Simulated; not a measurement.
`CC(Cl)B(F)F` + `C=N` → `C=NB(F)F` + `CCCl` at 700 K and 1 bar (ligand exchange at a B–C bond).

Program: an electronic-structure code. Geometries: PBE0-D4/def2-TZVP. ΔE: electronic, gas phase. CCSD(T)/CBS adds triple-zeta CCSD(T) − MP2 to the extrapolated MP2 energy (def2 sets, frozen cores). This one scheme is used for every species. Each species was taken in one conformer, which may not be the lowest.

| species | CCSD(T)/CBS energy (Eh) | H − E (kJ/mol) | S (J/(mol·K)) |
| --- | --- | --- | --- |
| `CC(Cl)B(F)F` | -762.80575 | 249.4 | 461.3 |
| `C=N` | -94.52360 | 135.6 | 268.6 |
| `C=NB(F)F` | -318.45710 | 161.8 | 384.8 |
| `CCCl` | -538.89655 | 222.9 | 345.6 |

H − E and S are ideal-gas, rigid-rotor, harmonic terms from PBE0-D4/def2-TZVP, for one conformer and one mirror image of each species. 1 Eh = 2625.50 kJ/mol, R = 8.31446 J/(mol·K).

Question: By hand: ΔE, ΔH, ΔS and ΔG.

Answer: ΔE = (-318.45710) + (-538.89655) − (-762.80575) − (-94.52360) = -0.02430 Eh = -63.8 kJ/mol. Δ(H − E) = 161.8 + 222.9 − 249.4 − 135.6 = -0.3, so ΔH = -64.1 kJ/mol. ΔS = 384.8 + 345.6 − 461.3 − 268.6 = 0.5 J/(mol·K). ΔG = -64.1 − 700 × (0.5)/1000 = -64.4 kJ/mol.

Question: By hand: the equilibrium constant, and the temperature at which ΔG would vanish if ΔH and ΔS stayed fixed.

Answer: log₁₀ K = −ΔG/(RT ln 10) = 4.8. ΔH and −TΔS have one sign here, so there is no such temperature. One of them is within its doubt of zero, so this could turn.

The number of gas molecules stays the same, so ΔS is small and ΔH decides. A doubt of 5 kJ/mol in ΔE shifts log₁₀ K by 0.4 here. Other conformers and mirror images would add mixing entropy, several J/(mol·K) or more a flexible species. Modes under 60 cm⁻¹, often nearly free rotors, make the harmonic entropy too high. These are equilibria of isolated gas molecules and say nothing of rates. Largest T1 diagnostic: 0.013 (customary marks: 0.02 for closed shells, 0.045 for open ones).

Wall-clock times of runs on species here (5 to 10 atoms): PBE0-D4/def2-TZVP relaxation (4 runs), 8.5 to 34 s each; PBE0-D4/def2-TZVP vibrational analysis (4 runs), 11 s to 2.7 min each. They ran on 2 to 4 threads of Arm Neoverse V1 or Arm Neoverse V2 (where recorded). Some hosts were shared, and the program was a development build.
